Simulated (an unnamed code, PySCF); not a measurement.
Reaction R1 → P1, each structure at its B3LYP-D3(BJ)/def2-TZVP stationary point, reached from a drawn start; harmonic modes at that level show minima.
R1, BFGeH6O (SMILES B[O][GeH3].F) (charge 0, multiplicity 1):
| atom | x (Å) | y (Å) | z (Å) |
|---|---|---|---|
| O | 0.4047 | 0.0447 | -0.0234 |
| Ge | -1.4126 | -0.1720 | 0.0722 |
| H | -1.6154 | -1.4553 | 0.8795 |
| H | -1.8715 | -0.3015 | -1.3812 |
| H | -1.9568 | 1.0784 | 0.7720 |
| B | 1.1264 | 1.0936 | 0.4300 |
| H | 0.5771 | 2.0153 | 0.9623 |
| H | 2.3092 | 1.0581 | 0.2779 |
| H | 1.1105 | -1.2758 | -0.7762 |
| F | 1.3284 | -2.0856 | -1.2134 |
P1, BFGeH6O (SMILES BF.[OH][GeH3]) (charge 0, multiplicity 1):
```xyz
10

B     -1.4652    -0.7996     1.0854
H     -1.2877    -1.9767     1.1140
H     -2.3342    -0.2564     0.4801
F     -0.6661    -0.0402     1.8345
Ge     1.0790     0.2366    -1.0723
H      1.2575     0.6509    -2.5355
H     -0.1357    -0.7173    -0.9195
H      2.3300    -0.4589    -0.5036
O      0.7439     1.7590    -0.1982
H      0.4785     1.6026     0.7149
```

P less R. No zero-point or thermal terms; no spin–orbit coupling. One arrangement of each flexible species, with no search for the lowest. No counterpoise correction.

Correlated levels freeze the cores. CBS: X⁻³ extrapolation of the correlation energy, Hartree–Fock from the larger set.

Programs: unnamed code (Gaussian basis) for Hartree–Fock, density functionals and correlated methods; PySCF for the D3/D4 terms. All values are computed, each at the level named.

Give the reaction energy at the level SCS-MP2/aug-cc-pVTZ.

273 meV

Predict the reaction energy from PBE-D3(BJ)/def2-TZVPPD.

316 meV

Estimate the reaction energy that MP2/CBS(aug-cc-pVTZ, aug-cc-pVQZ) + ΔCCSD(T)/aug-cc-pVTZ returns for this input.

296 meV

The unnamed code is a quantum-chemistry and plane-wave program.
